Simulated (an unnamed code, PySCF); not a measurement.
trans-1,3,3,3-tetrafluoropropene (C₃H₂F₄), SMILES F/C=C/C(F)(F)F. Atoms are numbered in the order given.

```xyz
9

F      0.6547     2.7727     0.0000
C     -0.0240     1.6329     0.0000
C      0.5860     0.4529     0.0000
C     -0.1853    -0.8278     0.0000
F      0.1068    -1.5711    -1.0784
F      0.1069    -1.5711     1.0784
F     -1.5127    -0.6195     0.0000
H     -1.1092     1.7745     0.0000
H      1.6758     0.3741     0.0000
```
Charge 0, spin multiplicity 1.

Geometry optimised at ωB97X-D3(BJ)/def2-SVP.

Two levels are set side by side: PBE-D3(BJ)/def2-SVP (unnamed code) and ωB97X-D3(BJ)/def2-SVP (PySCF). Each level has its own optimised geometry; the coordinates shown are those of the second. Frequencies come from the Hessian of PySCF at each geometry. Differences are taken from unrounded values.

| quantity | ωB97X-D3(BJ) |
|---|---|
| mean bond length (Å) | 1.296 |
| bond F1–C2 (Å) | 1.327 |
| bond C2–C3 (Å) | 1.328 |
| bond C3–C4 (Å) | 1.495 |
| bond C4–F5 (Å) | 1.342 |
| bond C4–F6 (Å) | 1.342 |
| bond C4–F7 (Å) | 1.344 |
| bond C2–H8 (Å) | 1.094 |
| bond C3–H9 (Å) | 1.093 |
| highest harmonic wavenumber (cm⁻¹) | 3253 |
| mean harmonic wavenumber (cm⁻¹) | 1064 |
| zero-point energy (kcal/mol) | 31.94 |

What does PBE-D3(BJ) give, and how far is it from ωB97X-D3(BJ)? (An estimate is asked for; the answer gives what the named calculation found.)


```tsv
quantity	PBE-D3(BJ)	PBE-D3(BJ) minus ωB97X-D3(BJ)
mean bond length (Å)	1.305	0.009
bond F1–C2 (Å)	1.333	0.006
bond C2–C3 (Å)	1.340	0.012
bond C3–C4 (Å)	1.494	-0.001
bond C4–F5 (Å)	1.356	0.014
bond C4–F6 (Å)	1.356	0.014
bond C4–F7 (Å)	1.356	0.013
bond C2–H8 (Å)	1.103	0.008
bond C3–H9 (Å)	1.100	0.007
highest harmonic wavenumber (cm⁻¹)	3153	-100
mean harmonic wavenumber (cm⁻¹)	1014	-50
zero-point energy (kcal/mol)	30.43	-1.50
```

Exact exchange shortens and stiffens bonds; PBE has none. Differences between two approximate levels are no errors against the true value.
